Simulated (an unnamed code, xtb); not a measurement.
One start relaxed at several levels (xtb for GFN2-xTB, else the unnamed code in def2-TZVP; the unnamed code runs restricted): SiH(SiH3)3, start shape: seesaw, trans H/Si.

```xyz
14

Si     0.8577     0.0367     0.5423
H      1.3165     1.0093     1.5661
Si     0.1404    -1.4839    -1.0582
H     -0.0859    -0.7812    -2.3409
H      1.1718    -2.5289    -1.2442
H     -1.1228    -2.1126    -0.6113
Si     0.7352     1.7444    -1.0252
H      1.1402     3.0217    -0.3969
H      1.6409     1.4428    -2.1561
H     -0.6537     1.8591    -1.5233
Si    -0.9900    -0.4709     1.8526
H     -1.8144    -1.4927     1.1696
H     -0.5389    -0.9957     3.1608
H     -1.7966     0.7519     2.0642
```
Charge 0, spin multiplicity 1.

Saddle points are followed down their imaginary modes. Bonds are judged by distance (1.2 times the sum of covalent radii, 1.32 for bridging hydrogen, 1.5 where pieces are held stiffly; atoms across a flat four-ring of two O, N, S or halogen bridges, and doubly bridged s-block atoms, are not joined).

| level | first stationary point | lowering from it (kcal/mol) | final structure | point group | Si–Si bonds (Å) | Si–H bonds (Å) | lowest mode (cm⁻¹) | rough cost (core-s, shared machine) |
|---|---|---|---|---|---|---|---|---|
| GFN2-xTB | minimum | 0.0 | same bonds, tetrahedral | Cs | 2.328 | 1.465 to 1.484 | 34 | - |
| PBE | first-order saddle, 85i cm⁻¹ | 0.8 | same bonds, tetrahedral | C3v | 2.350 to 2.351 | 1.497 to 1.503 | 74 | 800 |
| PBE0 | minimum | 0.0 | same bonds, tetrahedral | C3v | ___ | ___ | 76 | 900 |

**Question.** Estimate the withheld PBE0 entries.

**Answer.** 
- PBE0, Si–Si bonds (Å): 2.341
- PBE0, Si–H bonds (Å): 1.488 to 1.493
